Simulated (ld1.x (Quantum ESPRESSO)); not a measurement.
# francium (Fr): ultrasoft pseudisation with PW91, scalar-relativistic reference atom.

ld1.x (Quantum ESPRESSO) 7.5 was run on this input:

```
&input
   title='Fr', zed=87., rel=1, dft='PW91', iswitch=3,
   config='[Rn] 6d-2 7s1 7p0',
   nld=3, rlderiv=5.30, eminld=-4.0, emaxld=5.0, deld=0.02
 /
 &inputp
   pseudotype=3, tm=.true., lloc=-1, rcloc=3.75,
   nlcc=.true., new_core_ps=.true., rcore=3.80,
   which_augfun='PSQ', rmatch_augfun=3.40,
   file_pseudopw='Fr.UPF', file_wfcaegen='ae.wfc', file_wfcncgen='nc.wfc', file_beta='beta', file_chi='chi', file_wfcusgen='us.wfc'
 /
6
6S  1  0   2.00   0.00  3.25  3.70  0.0
7S  2  0   1.00   0.00  3.25  3.70  0.0
6P  2  1   6.00   0.00  3.85  4.25  0.0
7P  3  1   0.00   0.00  3.85  4.25  0.0
6D  3  2  -2.00   0.05  4.25  4.90  0.0
6D  3  2  -2.00   1.95  4.25  4.90  0.0
 &test
   configts(1)='6s2 6p6 7s1 7p0'
 /
```

Command:

```bash
ld1.x < Fr.in > Fr.out
```

Output (shortened: banner, matrices, multipoles, cross overlaps and the repeated all-electron block are left out):

```
Program LD1 v.7.5
     --------------------------- All-electron run ----------------------------

     Fr
     scalar relativistic calculation

     atomic number is 87.00
     dft =PW91   lsd =0 sic =0 latt =0  beta=0.20 tr2=1.0E-14
     Exchange-correlation= PW91
                           (   1   4   2   2   0   0   0)
     mesh =1287 r(mesh) = 100.39294 a.u. xmin = -7.00 dx = 0.01250
     1 Ry =  13.60569312 eV, c = 137.03599908

     n l     nl                  e(Ry)          e(Ha)          e(eV)
     1 0     1S 1( 2.00)     -7454.8096     -3727.4048   -101427.8523
     2 0     2S 1( 2.00)     -1363.7598      -681.8799    -18554.8973
     2 1     2P 1( 6.00)     -1152.2656      -576.1328    -15677.3725
     3 0     3S 1( 2.00)      -336.3973      -168.1986     -4576.9181
     3 1     3P 1( 6.00)      -276.8227      -138.4114     -3766.3648
     4 0     4S 1( 2.00)       -81.3850       -40.6925     -1107.2990
     4 1     4P 1( 6.00)       -61.8953       -30.9476      -842.1281
     3 2     3D 1(10.00)      -220.8034      -110.4017     -3004.1836
     5 0     5S 1( 2.00)       -16.3074        -8.1537      -221.8736
     5 1     5P 1( 6.00)       -10.5540        -5.2770      -143.5949
     4 2     4D 1(10.00)       -40.8255       -20.4128      -555.4595
     6 0     6S 1( 2.00)        -2.0966        -1.0483       -28.5260
     5 2     5D 1(10.00)        -4.2380        -2.1190       -57.6607
     4 3     4F 1(14.00)       -17.9541        -8.9770      -244.2776
     6 1     6P 1( 6.00)        -0.9008        -0.4504       -12.2559
     7 0     7S 1( 1.00)        -0.1600        -0.0800        -2.1765
     7 1     7P 1( 0.00)        -0.0461        -0.0231        -0.6273

     final scf error:  3.7E-15 reached in  37 iterations

     Etot =  -48521.364429 Ry,  -24260.682215 Ha, -660166.794331 eV

     Ekin =   55912.185329 Ry,   27956.092665 Ha,  760724.035424 eV
     Encl = -121925.486852 Ry,  -60962.743426 Ha,-1658880.757979 eV
     Eh   =   18351.828633 Ry,    9175.914316 Ha,  249689.348625 eV
     Exc  =    -859.891539 Ry,    -429.945770 Ha,  -11699.420401 eV

     normalization and overlap integrals

     s(1S/1S) =  1.000000  <r> =   0.0148  <r2> =    0.0003  r(max) =   0.0090
     s(2S/2S) =  1.000000  <r> =   0.0622  <r2> =    0.0046  r(max) =   0.0528
     s(2P/2P) =  1.000000  <r> =   0.0572  <r2> =    0.0040  r(max) =   0.0443
     s(3S/3S) =  1.000000  <r> =   0.1604  <r2> =    0.0295  r(max) =   0.1491
     s(3P/3P) =  1.000000  <r> =   0.1635  <r2> =    0.0310  r(max) =   0.1491
     s(4S/4S) =  1.000000  <r> =   0.3501  <r2> =    0.1382  r(max) =   0.3317
     s(4P/4P) =  1.000000  <r> =   0.3751  <r2> =    0.1597  r(max) =   0.3531
     s(3D/3D) =  1.000000  <r> =   0.1484  <r2> =    0.0257  r(max) =   0.1220
     s(5S/5S) =  1.000000  <r> =   0.7495  <r2> =    0.6281  r(max) =   0.7023
     s(5P/5P) =  1.000000  <r> =   0.8474  <r2> =    0.8068  r(max) =   0.7859
     s(4D/4D) =  1.000000  <r> =   0.3914  <r2> =    0.1764  r(max) =   0.3576
     s(6S/6S) =  1.000000  <r> =   1.7613  <r2> =    3.4796  r(max) =   1.5826
     s(5D/5D) =  1.000000  <r> =   1.0342  <r2> =    1.2215  r(max) =   0.9018
     s(4F/4F) =  1.000000  <r> =   0.3971  <r2> =    0.1863  r(max) =   0.3156
     s(6P/6P) =  1.000000  <r> =   2.2582  <r2> =    5.7938  r(max) =   1.9330
     s(7S/7S) =  1.000000  <r> =   5.5136  <r2> =   34.8061  r(max) =   4.5795
     s(7P/7P) =  1.000000  <r> =   8.6635  <r2> =   85.5088  r(max) =   7.0929

     ------------------------ End of All-electron run ------------------------

     --------------------- Generating US pseudopotential ---------------------

      Generating local potential from pseudized AE potential:
      Matching radius rcloc =   3.7500

      Local pseudo, rcloc= 3.797 Estimated cut-off energy=     1.73 Ry

      Computing core charge for nlcc:

       r > 3.84 : true rho core
      Core charge pseudized with two Bessel functions
      Integrated core pseudo-charge :   0.04
      Wfc-us  6S rcutus= 3.703  Estimated cut-off energy=     4.30 Ry
      Wfc-us  7S rcutus= 3.703  Estimated cut-off energy=     8.73 Ry
      Wfc-us  6P rcutus= 4.302  Estimated cut-off energy=     4.75 Ry
      Wfc-us  7P rcutus= 4.302  Estimated cut-off energy=     8.90 Ry
      Wfc-us  6D rcutus= 4.875  Estimated cut-off energy=     4.85 Ry
      Wfc-us  6D rcutus= 4.875  Estimated cut-off energy=     6.21 Ry

     Q pseudized with Bessel functions
     Expected ecutrho=      33.6455 due to l1=  2   l2=  2

     ------------------- End of pseudopotential generation -------------------

     Computing logarithmic derivative in   5.28758
     Message from routine run_pseudo:
     Warning: convergence not achieved
     Computing logarithmic derivative in   5.28758
     Computing the partial wave expansion
     R is outside the sphere for l=    0 j= 0.00
     R is outside the sphere for l=    0 j= 0.00
     R is outside the sphere for l=    1 j= 0.00
     R is outside the sphere for l=    1 j= 0.00
     R is outside the sphere for l=    2 j= 0.00
     R is outside the sphere for l=    2 j= 0.00

     ---------------------- Testing the pseudopotential ----------------------

     Fr
     scalar relativistic calculation

     atomic number is 87.00   valence charge is  9.00
     dft =PW91   lsd =0 sic =0 latt =0  beta=0.20 tr2=1.0E-14
     mesh =1287 r(mesh) = 100.39294 xmin = -7.00 dx = 0.01250

     n l     nl             e AE (Ry)        e PS (Ry)    De AE-PS (Ry)
     1 0     6S   1( 2.00)       -2.09662       -2.09662       -0.00000
     2 1     6P   1( 6.00)       -0.90079       -0.90080        0.00000
     2 0     7S   1( 1.00)       -0.15997       -0.15997       -0.00000
     3 1     7P   1( 0.00)       -0.04611       -0.04611        0.00000

     eps = 6.5E-10  iter =201

     Etot =  -48521.364429 Ry,  -24260.682215 Ha, -660166.794331 eV
     Etotps =   -39.983209 Ry,     -19.991604 Ha,    -543.999268 eV

     Ekin =       4.939024 Ry,       2.469512 Ha,      67.198850 eV
     Encl =     -71.172188 Ry,     -35.586094 Ha,    -968.346951 eV
     Ehrt =      31.978930 Ry,      15.989465 Ha,     435.095503 eV
     Ecxc =      -6.022482 Ry,      -3.011241 Ha,     -81.940036 eV
     (Ecc =      -0.005648 Ry,      -0.002824 Ha,      -0.076849 eV)
     Epseu=       0.293507 Ry,       0.146753 Ha,       3.993366 eV

     ---------------------- End of pseudopotential test ----------------------
```

The ghost test of this file was not conclusive. Its overlap operator is not positive definite in a basis up to 400 Ry (lowest eigenvalue s -1.67, p -0.47), so the file is unfit for use: the generalised eigenproblem breaks down once the basis is large enough, and its test numbers describe a broken file.

Generation and configuration tests took about 2.8 s on one core of a shared server CPU.

Transferability test of the new file with ld1.x, input:

```
&input
   title='Fr', zed=87., rel=1, dft='PW91', iswitch=2,
   config='[Rn] 6d-2 7s1 7p0'
 /
 &test
   file_pseudo='Fr.UPF', nconf=6,
   configts(1)='6s2 6p6 7s1 7p0',
   configts(2)='6s2 6p6 7s0 7p0',
   configts(3)='6s2 6p6 7s0.5 7p0',
   configts(4)='6s2 6p6 7s0 7p1',
   configts(5)='6s2 6p5 7s1 7p0',
   configts(6)='6s1 6p6 7s1 7p0'
 /
```

```bash
ld1.x < Fr.test.in > Fr.test.out
```

Pseudopotential blocks of its output, shortened (energy terms left out; the distinct warnings before each block abridged to one line each):

```
     Warning: convergence not achieved
     ---------------------- Testing the pseudopotential ----------------------

     n l     nl             e AE (Ry)        e PS (Ry)    De AE-PS (Ry)
     1 0     6S   1( 2.00)       -2.09662       -2.09662       -0.00000
     2 1     6P   1( 6.00)       -0.90079       -0.90080        0.00000
     2 0     7S   1( 1.00)       -0.15997       -0.15997       -0.00000
     3 1     7P   1( 0.00)       -0.04611       -0.04611        0.00000

     eps = 6.3E-12  iter =201

     Etot =  -48521.364429 Ry,  -24260.682214 Ha, -660166.794325 eV
     Etotps =   -39.983209 Ry,     -19.991604 Ha,    -543.999270 eV

     ---------------------- End of pseudopotential test ----------------------

          BEWARE! Errors in PS-KS equations
     Warning: n=1, l=0 expected 0 nodes, found 1
     Warning: n=2, l=0 expected 1 nodes, found 4
     Warning: n=2, l=1 expected 0 nodes, found 1
     ---------------------- Testing the pseudopotential ----------------------

     n l     nl             e AE (Ry)        e PS (Ry)    De AE-PS (Ry)
     1 0     6S   1( 2.00)       -2.48593       -2.48593        0.00000
     2 1     6P   1( 6.00)       -1.28417       -1.28417        0.00000
     2 0     7S   1( 0.00)       -0.44631       -0.44631        0.00000
     3 1     7P   1( 0.00)       -0.24942       -0.24942        0.00000

     eps = 1.9E-30  iter =  3

     Etot =  -48521.065634 Ry,  -24260.532817 Ha, -660162.729019 eV
     Etotps =   -12.682491 Ry,      -6.341245 Ha,    -172.554079 eV
     dEtot_ae =       0.298795 Ry
     dEtot_ps =      27.300718 Ry,   Delta E=     -27.001923 Ry

     ---------------------- End of pseudopotential test ----------------------
```

The test run then stopped with an error in chargeps: “negative rho”.
